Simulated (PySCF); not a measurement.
**Simulated absorption spectrum**

Species: (OMe)3Hf-S-SiH3, C3H12HfO3SSi (singlet state).
Cartesian coordinates in Å at the PBE0-D3(BJ)/def2-SVP level; atoms count from 1:
```xyz
21
C3H12HfO3SSi angstrom
Hf    -0.4727    0.1709    0.1485
O     -2.0665   -0.0113    1.2049
C     -3.1830   -0.3002    1.9690
O     -0.4645   -1.0974   -1.2974
C     -0.3685   -1.9665   -2.3684
O      1.1083   -0.0040    1.2276
C      2.2755   -0.1705    1.9503
S     -0.5154    2.4868   -0.7468
Si     1.4377    2.3713   -1.5947
H     -2.9326   -0.3330    3.0439
H     -3.9615    0.4692    1.8260
H     -3.6167   -1.2766    1.6882
H     -0.2559   -3.0100   -2.0248
H     -1.2712   -1.9143   -3.0021
H      0.5041   -1.7216   -3.0000
H      2.1446   -0.9210    2.7496
H      2.5815    0.7789    2.4236
H      3.1014   -0.5072    1.2990
H      1.4414    2.9175   -2.9839
H      1.8868    0.9386   -1.6663
H      2.4405    3.1164   -0.7759
```

Computed, not measured: TDDFT CAM-B3LYP/def2-SVPD, vertical, gas phase, core orbitals frozen in the response, def2 core potentials past Kr (PySCF 2.14.0, density-fitted response routines). Spin–orbit coupling is left out.

Computed states:

```tsv
state	E (eV)	f
S1	5.68	0.0017
S2	6.04	0.027
S3	6.20	0.021
S4	6.42	0.045
S5	6.62	0.0011
S6	6.82	0.012
S7	6.88	0.0008
S8	6.92	0.046
S9	6.97	0.0022
S10	7.02	0.0019
```

Broadening: Gaussians 0.4 eV wide at half height, area fixed by f = 4.319×10⁻⁹ ∫ε dν̃. The width is an assumption, not a result. The curve ends short of the highest state used, and states not computed would add to its high-energy end.

**Question.** Give the broadened spectrum and its maxima.

**Answer.** 
```json
{"λ (nm)": "193.1", "ε (L mol⁻¹ cm⁻¹)": "3924"}
{"λ (nm)": "195.3", "ε (L mol⁻¹ cm⁻¹)": "4150"}
{"λ (nm)": "197.5", "ε (L mol⁻¹ cm⁻¹)": "4124"}
{"λ (nm)": "199.7", "ε (L mol⁻¹ cm⁻¹)": "3949"}
{"λ (nm)": "202.0", "ε (L mol⁻¹ cm⁻¹)": "3664"}
{"λ (nm)": "204.2", "ε (L mol⁻¹ cm⁻¹)": "3275"}
{"λ (nm)": "206.4", "ε (L mol⁻¹ cm⁻¹)": "2756"}
{"λ (nm)": "208.7", "ε (L mol⁻¹ cm⁻¹)": "2121"}
{"λ (nm)": "210.9", "ε (L mol⁻¹ cm⁻¹)": "1520"}
{"λ (nm)": "213.1", "ε (L mol⁻¹ cm⁻¹)": "1011"}
{"λ (nm)": "215.3", "ε (L mol⁻¹ cm⁻¹)": "638"}
{"λ (nm)": "217.6", "ε (L mol⁻¹ cm⁻¹)": "385"}
{"λ (nm)": "219.8", "ε (L mol⁻¹ cm⁻¹)": "241"}
{"λ (nm)": "222.0", "ε (L mol⁻¹ cm⁻¹)": "155"}
{"λ (nm)": "224.2", "ε (L mol⁻¹ cm⁻¹)": "102"}
{"λ (nm)": "226.5", "ε (L mol⁻¹ cm⁻¹)": "64"}
{"λ (nm)": "228.7", "ε (L mol⁻¹ cm⁻¹)": "40"}
{"λ (nm)": "230.9", "ε (L mol⁻¹ cm⁻¹)": "23"}
{"λ (nm)": "233.1", "ε (L mol⁻¹ cm⁻¹)": "13"}
{"λ (nm)": "235.4", "ε (L mol⁻¹ cm⁻¹)": "6"}
{"λ (nm)": "237.6", "ε (L mol⁻¹ cm⁻¹)": "3"}
{"λ (nm)": "239.8", "ε (L mol⁻¹ cm⁻¹)": "1"}
{"λ (nm)": "242.0", "ε (L mol⁻¹ cm⁻¹)": "1"}
{"λ (nm)": "244.3", "ε (L mol⁻¹ cm⁻¹)": "0"}
```

Maxima: 196 nm (6.32 eV), ε about 4200, made up of S2 (11%), S3 (26%) and S4 (63%) (ε in L mol⁻¹ cm⁻¹; maxima over ε = 5, shares over 10%).

**Question.** Does any computed singlet lie in the visible range?

**Answer.** No computed singlet lies in the visible range (380 to 750 nm); the lowest, at 218 nm, stands 2.41 eV above its violet end (3.26 eV).

**Question.** What would ε be at 6.32 eV, the highest of these maxima, with half the width (0.2 eV)?

**Answer.** About 4120 L mol⁻¹ cm⁻¹ against 4160, a factor of about 1.0; a lone state at its own centre would give exactly 2.

**Question.** On this curve, what absorbance would a 10⁻³ mol/L sample give at 222 nm over a 1 cm path?

**Answer.** 222 nm is 5.585 eV, where ε is about 160 L mol⁻¹ cm⁻¹, so A = ε c l ≈ 0.16 (Beer–Lambert, with the gas-phase spectrum and the assumed width).

The TDDFT CAM-B3LYP/def2-SVPD run behind this (21 atoms in its input) needed 3.3 min of wall time on one thread of Arm Neoverse V2, with a peak memory of 2 GiB. The host was shared with other jobs, which can slow a run.
